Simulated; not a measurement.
Task: The copernicium ion Cn10+ is in [Rn] 5f14 6d2. Method: scalar-relativistic Kohn-Sham, BLYP, spin-polarised, spherical densities, finite nucleus; Fermi nuclear charge, rms radius of each element as measured or else 0.836 A^(1/3) + 0.57 fm; computed with a radial shooting solver on a logarithmic mesh with Libxc functionals. Open shells are filled with parallel spins first. One electron is removed from 6s, 6d, 5f, 6p in turn, with full relaxation. Which removal costs least, and what does each cost?

Result: 6d 151.04 eV; 6p 214.00 eV; 5f 236.39 eV; 6s 294.76 eV. The 6d electron leaves first.

Run times: 5 timed runs behind this needed 0.44 to 0.48 s of wall time each (median 0.45 s), on one thread (processor not recorded).
